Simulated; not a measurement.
Polarisability of neutral nobelium, [Rn] 5f14 7s2, at imaginary frequency. Calculated with a radial shooting solver on a logarithmic mesh with Libxc functionals: scalar-relativistic Kohn-Sham, exchange-only LDA, spin-polarised, spherical densities, finite nucleus; Fermi nuclear charge, rms radius 5.9 fm (estimated from 0.836 A^(1/3) + 0.57 fm). Response by self-consistent Sternheimer equations with the Hartree and adiabatic exchange-only LDA kernel, the relativistic mass of each level held fixed and spin-orbit coupling left out.

w (hartree)  alpha1(iw) (bohr^3)  alpha2(iw) (bohr^5)
0.00266                    112.6                 2345
0.0143                     111.5                 2325
0.0360                     105.8                 2220
0.0697                     91.20                 1941
0.118                      68.70                 1478
0.186                      46.06                977.1
0.280                      29.07                583.4
0.413                      18.21                328.6
0.605                      11.65                178.6
0.892                      7.592                94.13
1.35                       4.857                47.58
2.12                       2.882                22.32
3.59                       1.474                9.081
6.94                      0.5695                2.825
17.5                      0.1265               0.5055

Static values: alpha1 = 112.6 bohr^3 (16.69 angstrom^3; uncoupled 201.2), alpha2 = 2345 bohr^5, alpha3 = 58780 bohr^7. C6 = 1527, C8 = 156800, triple-dipole C9 = 120600 atomic units. One-pole (London) frequency 4 C6 / (3 alpha1^2) = 0.161 hartree, against 0.127 for minus the highest occupied eigenvalue. Recommended static value: 110 bohr^3 (Schwerdtfeger and Nagle, 2023 table).

Time and hardware: the calculation behind this took 6.6 s on one thread (processor not recorded).
